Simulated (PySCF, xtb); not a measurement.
C4H8BF, SMILES CB(C)/C=C\F.

GFN2-xTB in xtb 6.7.1 at its own geometry gives an orbital gap of 3.74 eV and a dipole moment of 1.64 D.

Coordinates come from a B3LYP-D3(BJ)/def2-SVP optimisation. The structure was generated by enumeration; whether it is a known compound was not checked. Other conformers were not sampled.

Q: What does PBE/def2-TZVP (PySCF) give? (The exact figures need the calculation; the answer reports its results.)

A: gap 4.35 eV (levels -6.69 and -2.34 eV), dipole 1.09 D.
